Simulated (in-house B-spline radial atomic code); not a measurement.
## How G0W0 and RPA depend on the start: Po+

Configuration [Xe] 4f14 5d10 6s2 6p3, highest spin. Computed with an all-electron radial atomic-structure program (B-spline basis): all electrons, scalar-relativistic (spin-free one-electron X2C), finite nucleus, each spin shell either full or empty, empty states to l = 9 with an (l + 1/2)⁻⁴ tail; G0W0 by contour deformation at full frequency.

Without the two-electron picture change, the correlation of inner shells comes somewhat too large for so heavy an element.

Spin-orbit coupling, left out, splits p levels strongly here.

```json
{"start": "Hartree-Fock", "mean-field 6p up (eV)": "-17.929", "G0W0 (eV)": "-18.496", "QP weight": "0.960", "RPA correlation (Eh)": "-6.9773"}
{"start": "LDA VWN5", "mean-field 6p up (eV)": "-13.917", "G0W0 (eV)": "-18.120", "QP weight": "0.903", "RPA correlation (Eh)": "-7.4481"}
{"start": "PBE", "mean-field 6p up (eV)": "-13.814", "G0W0 (eV)": "-18.115", "QP weight": "0.899", "RPA correlation (Eh)": "-7.4412"}
{"start": "PBE0", "mean-field 6p up (eV)": "-15.024", "G0W0 (eV)": "-18.238", "QP weight": "0.928", "RPA correlation (Eh)": "-7.3147"}
{"start": "r2SCAN", "mean-field 6p up (eV)": "-14.264", "G0W0 (eV)": "?", "QP weight": "?", "RPA correlation (Eh)": "?"}
{"start": "HSE06", "mean-field 6p up (eV)": "-14.580", "G0W0 (eV)": "-18.216", "QP weight": "0.920", "RPA correlation (Eh)": "-7.3249"}
{"start": "B3LYP (VWN-RPA)", "mean-field 6p up (eV)": "-14.631", "G0W0 (eV)": "-18.230", "QP weight": "0.922", "RPA correlation (Eh)": "-7.3414"}
{"start": "SCAN", "mean-field 6p up (eV)": "-14.301", "G0W0 (eV)": "-18.181", "QP weight": "0.922", "RPA correlation (Eh)": "-7.3633"}
{"start": "TPSS", "mean-field 6p up (eV)": "-13.881", "G0W0 (eV)": "-18.153", "QP weight": "0.903", "RPA correlation (Eh)": "-7.4205"}
{"start": "BHandHLYP", "mean-field 6p up (eV)": "-15.908", "G0W0 (eV)": "-18.327", "QP weight": "0.943", "RPA correlation (Eh)": "-7.1974"}
{"start": "CAM-B3LYP", "mean-field 6p up (eV)": "-16.176", "G0W0 (eV)": "-18.349", "QP weight": "0.944", "RPA correlation (Eh)": "-7.2914"}
{"start": "LC-wPBE", "mean-field 6p up (eV)": "-17.696", "G0W0 (eV)": "-18.394", "QP weight": "0.956", "RPA correlation (Eh)": "-7.2992"}
{"start": "wB97X", "mean-field 6p up (eV)": "-17.011", "G0W0 (eV)": "-18.381", "QP weight": "0.953", "RPA correlation (Eh)": "-7.2683"}
{"start": "PBEsol", "mean-field 6p up (eV)": "-13.846", "G0W0 (eV)": "?", "QP weight": "?", "RPA correlation (Eh)": "?"}
{"start": "BLYP", "mean-field 6p up (eV)": "-13.499", "G0W0 (eV)": "-18.108", "QP weight": "0.893", "RPA correlation (Eh)": "-7.4431"}
{"start": "r2SCAN0", "mean-field 6p up (eV)": "-15.347", "G0W0 (eV)": "-18.267", "QP weight": "0.937", "RPA correlation (Eh)": "-7.2581"}
{"start": "LDA exchange-only", "mean-field 6p up (eV)": "-13.057", "G0W0 (eV)": "-18.152", "QP weight": "0.883", "RPA correlation (Eh)": "-7.4461"}
```

**Question.** What G0W0 level, weight and RPA correlation energy follow from the PBEsol start?

**Answer.** G0W0 level -18.113 eV, weight 0.901, RPA correlation -7.4439 hartree.

**Question.** What G0W0 level, weight and RPA correlation energy follow from the r2SCAN start?

**Answer.** G0W0 level -18.195 eV, weight 0.921, RPA correlation -7.3571 hartree.

**Question.** How much of the dependence on the start does G0W0 remove?

**Answer.** The mean-field levels span 4.87 eV and the G0W0 levels 0.388 eV. Against 19.3 ± 1.7 eV (NIST, semi-empirical) the G0W0 removal energies are off by -1.19 to -0.80 eV, with spin-orbit coupling, Breit and QED terms left out.

Cost: 12 timed runs behind this took 13 to 19 s of wall time each (median 17 s), on one thread (processor not recorded).
